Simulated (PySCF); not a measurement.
Distorted geometries of Gd(NC)3

Gd(NC)3 (singlet in the valence; each metal's 4f electrons, 7 of them, lie in its core potential, out of spins and levels). PySCF 2.14.0, RKS BP86, Gd lcecp-1-SVP with ECP53, N def2-SVP, C def2-SVP; non-relativistic Hamiltonian with scalar-relativistic core potentials where named; density fitting; no spin-orbit coupling. Relaxed geometry:

```xyz
7

Gd    0.0000    0.0000    0.0000
N     2.2314    0.0000    0.0000
C     3.4321    0.0000    0.0000
N    -1.1157    1.9324    0.0000
C    -1.7160    2.9723    0.0000
N    -1.1157   -1.9324    0.0000
C    -1.7161   -2.9723    0.0000
```

**Question.** Order these distorted geometries by energy above the relaxed one, lowest first.
A.
```xyz
7

Gd    0.0198    0.0302   -0.0482
N     2.2692    0.0039    0.0321
C     3.3979   -0.0551   -0.0209
N    -1.1516    1.9218    0.0233
C    -1.6826    2.9918   -0.0056
N    -1.1603   -1.9546   -0.0182
C    -1.6924   -2.9380    0.0375
```
B.
```xyz
7

Gd   -0.0725    0.0571    0.0964
N     2.2485    0.0207   -0.1646
C     3.5610   -0.1161    0.1859
N    -1.0729    1.9878    0.0722
C    -1.7981    2.9297   -0.1298
N    -1.1276   -1.9240   -0.0671
C    -1.7384   -2.9553    0.0070
```
C.
```xyz
7

Gd   -0.0176   -0.0919    0.0584
N     2.1976   -0.0369    0.0078
C     3.4026    0.0538    0.0118
N    -1.0432    1.9229    0.0034
C    -1.7421    3.0429   -0.0981
N    -1.0485   -1.9155    0.0409
C    -1.7489   -2.9752   -0.0242
```

**Answer.** A (0.69 eV), C (0.95 eV), B (1.07 eV).

**Question.** Which forces (eV/Å) act in the one that lies 0.69 eV up?

**Answer.** 
```
Gd  -0.35 -0.77  0.02
N   -8.63  0.47  0.36
C    8.41 -0.43 -0.37
N    0.42 -0.57  0.00
C   -0.31  0.57  0.00
N    5.33  9.68 -0.50
C   -4.86 -8.95  0.50
```
Forces carry noise of the integration grid, about 0.01 to 0.03 eV/Å.

A frequency check found unstable modes (1, the lowest at -30 cm⁻¹), so the relaxed geometry is a saddle point, or these are noise. An lcecp potential fixes the number of 4f electrons, so in runs with it no electron can move into or out of that shell.

Timing: 4 timed runs behind this (inputs of 7 atoms) needed 5.8 to 25 s of wall time each, on 2 threads of Intel Xeon Platinum 8581C (Emerald Rapids). The hosts were shared, so the times are rough.
